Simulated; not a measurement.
Reactions of `C[O][Sb]([F])[F]`.

Program: an electronic-structure code. Geometries: PBE0-D4/def2-TZVP. ΔE: electronic, gas phase. CBS: MP2 limit from def2 TZ/QZ plus the TZ coupled-cluster correction, frozen cores. This one scheme is used for every species, atoms too. No spin–orbit coupling; open shells (•) take unrestricted orbitals. Spin–orbit coupling would lower the free atoms: a little for C, F, O. Elements past krypton have def2 core potentials. For As, Sb outer-core shells are correlated without core-valence functions, so the limit isn't a true one: a few kJ/mol of doubt a bond, and 10 to 20 or more in all where bonds break to atoms. Scalar relativity is left out up to krypton. Each species was taken in one conformer, which may not be the lowest.

Task: Order these by ΔE at CCSD(T)/CBS, lowest first. (Best estimate.)
A. `C[O][Sb]([F])[F]` → C• + 2 F• + 3 H• + O• + Sb•
B. `C[O][Sb]([F])[F]` → `[F][SbH][F]` + `C=O`
C. `C[O][Sb]([F])[F]` → `C[O]`• + `[F][Sb][F]`•
D. `C[O][Sb]([F])[F]` + H₂O → `[OH][Sb]([F])[F]` + CH₃OH
E. `C[O][Sb]([F])[F]` → `[CH2]` (triplet) + `[OH][Sb]([F])[F]`
F. `C[O][Sb]([F])[F]` + `C1[SiH2][AsH]1` → `C[As]1C[SiH2]1` + `[OH][Sb]([F])[F]`
G. `C[O][Sb]([F])[F]` + H₂ → `C[O][SbH][F]` + H–F
H. `C[O][Sb]([F])[F]` + HCl → `[F][Sb]([F])[Cl]` + CH₃OH

Result: F (-15.3 kcal/mol), H (-6.7 kcal/mol), D (+1.9 kcal/mol), G (+18.6 kcal/mol), B (+44.7 kcal/mol), C (+88.3 kcal/mol), E (+91.4 kcal/mol), A (+692.6 kcal/mol).

Largest T1 diagnostic: 0.019, for `C[O]`•.

Wall times of runs on species here (2 to 11 atoms): PBE0-D4/def2-TZVP relaxation (16 runs), 0.15 to 45 s each; PBE0-D4/def2-TZVP vibrational analysis (15 runs), 0.15 s to 1.7 min each. They ran on 2 to 4 threads of various AMD EPYC, Arm Neoverse and Intel Xeon processors (where recorded). Some hosts were shared, and the program was a development build.
